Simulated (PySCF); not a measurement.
**Correlation energy of Pt(70+) (platinum, charge +70)**

[He] 2s2 2p4, high-spin 3P determinant. Computed with PySCF 2.14 in an even-tempered Gaussian basis (15 s from 48 bohr⁻², ratio 2.5; 9 p from 63 bohr⁻², ratio 2.5; 5 d from 250 bohr⁻², ratio 2.7; 4 f from 370 bohr⁻², ratio 2.7), with the non-relativistic Hamiltonian (point nucleus). Frozen: nothing; 8 electrons correlated; the 10 highest virtual orbitals of each spin left out.

```tsv
level	correlation energy (mhartree)
CCSD	-265.72
(T)	-0.02
CCSD(T)	-265.74
```

Diagnostics: T1 = 2.2e-05, D1 = 0.0001, largest double amplitude 0.003.

A non-relativistic calculation at this Z misses sizeable relativistic shifts. Spin-orbit coupling is strong in this species (close to jj coupling), so the high-spin LS determinant is a model state, not a physical level.

Cost of the coupled-cluster step: about 30 core-seconds, for 8 correlated electrons.

Iterations:

```
CC2 = 0
CCSD nocc = (np.int64(5), np.int64(3)), nmo = (85, 85)
frozen orbitals [[85, 86, 87, 88, 89, 90, 91, 92, 93, 94], [85, 86, 87, 88, 89, 90, 91, 92, 93, 94]]
max_cycle = 100
direct = 0
conv_tol = 1e-08
conv_tol_normt = 1e-06
diis_space = 8
diis_start_cycle = 0
Init t2, MP2 energy = -0.263822863049067
Init E_corr(UCCSD) = -0.263822863049067
cycle = 1  E_corr(UCCSD) = -0.265674410075059  dE = -0.00185154703  norm(t1,t2) = 0.000243623
cycle = 2  E_corr(UCCSD) = -0.265715442697173  dE = -4.10326221e-05  norm(t1,t2) = 8.75562e-06
cycle = 3  E_corr(UCCSD) = -0.265716708719344  dE = -1.26602217e-06  norm(t1,t2) = 3.8335e-07
cycle = 4  E_corr(UCCSD) = -0.265716705093567  dE = 3.62577701e-09  norm(t1,t2) = 4.98892e-09
UCCSD converged
E(UCCSD) = -10213.25167933769  E_corr = -0.2657167050935674
UCCSD(T) correction = -2.22522883260583e-05
```

At this charge a non-relativistic calculation is a model, useful for the Z dependence of the correlation energy.

Spin-orbit coupling is strong in this species, so the high-spin LS determinant is a model state.
